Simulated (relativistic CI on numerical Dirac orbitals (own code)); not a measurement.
Method of calculation: Dirac-Coulomb-Breit CI, KLI orbitals optimised for each configuration, model QED, unscaled Slater integrals (own radial code, finite nucleus).

The strongest absorption lines from the ground level of an ion, among the configurations computed and to levels below about 179 eV (vacuum wavelength in nm, gf): 9.1265 (4.5), 9.6099 (1.7), 9.7608 (7.8), 10.735 (2), 10.744 (4.3), 10.812 (14), 11.856 (2.4), 11.981 (1.1).

Task: Which ion is it?
A. Rn XV
B. Rn XVII
C. Pb XIII
D. Rn XIX

Result: B. Rn XVII has 70 electrons and the ground level 5s2 5p6 5d2 3F_2; the strongest line goes to 5s2 5p6 5d 5f 3G°_3. The pattern of lines fixes the number of electrons, and along that sequence the line energies rise steadily with the charge (about as its square where n changes within one kind of shell, about linearly where n is kept but much faster in heavy ions where fine structure, which grows about as Z⁴, sets the gap, and irregularly where shells cross), which fixes Z. Configurations outside the model, such as inner-shell arrays, can give stronger lines. At this charge energies of transitions that change n are usually good to better than 1 %, and those within a shell (Δn = 0) to a few per cent. Terms inside the open d or f shell come out 10 to 20 % too wide with unscaled integrals.

LS names give the leading component of a level, which can be under half, so a name can repeat, a term be missing and a line seem to break the LS rules.

The run behind this took 1.7 s of wall time on one thread of Intel Xeon 6975P-C (Granite Rapids). The host was shared, so the time is rough.
